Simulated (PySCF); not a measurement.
Stepwise substitution at one centre (Ge Cl-OCH3). Isolated molecules, 0 K electronic values unless said otherwise. One relaxed conformer stands for each flexible species; it need not be the lowest. Strings in code marks are SMILES. All members: neutral, multiplicity 1. Level: B3LYP-D3(BJ)/def2-TZVP // PBE0-D3(BJ)/def2-SVP (PySCF). B3LYP has the VWN-RPA correlation part, as in Gaussian. Delta-SCF ions had no search for a lower state.  The removal energy is E(N − 1 electrons) − E(N electrons) at the parent's geometry; ε(HOMO) is measured against the vacuum level.

| species | −ε(HOMO) (eV) | vertical ionisation energy (Delta-SCF) (eV) |
|---|---|---|
| `C[O][Ge]([O]C)([O]C)[O]C` | 7.81 | 9.65 |
| `C[O][Ge]([Cl])([O]C)[O]C` | 8.16 | 10.07 |
| `C[O][Ge]([Cl])([Cl])[O]C` (C–O–Ge–Cl torsion 58°, Cl–Ge–O–C torsion 58°) | 8.37 | 10.37 |
| `C[O][Ge]([Cl])([Cl])[Cl]` | 8.65 | 10.84 |
| `[Cl][Ge]([Cl])([Cl])[Cl]` | 9.36 | withheld |

Q: Fit vertical ionisation energy (Delta-SCF) = a + b·x to the 4 complete rows by least squares, with x = −ε(HOMO) in eV. Give a, b and the rms residual, and predict the withheld value.

A: Means of the 4 rows: x̄ = 8.2475, ȳ = 10.232 eV. Σ(x − x̄)² = 0.37608 and Σ(x − x̄)(y − ȳ) = 0.53042, so b = 1.410 and a = ȳ − b·x̄ = -1.397 eV. The rms residual is 0.037 eV. At x = 9.36 the line gives 11.80 eV, outside the range of the fitted rows. The run for `[Cl][Ge]([Cl])([Cl])[Cl]` gave 11.46 eV, so the line is off by 0.34 eV, more than twice the rms residual.

Codes: PySCF.
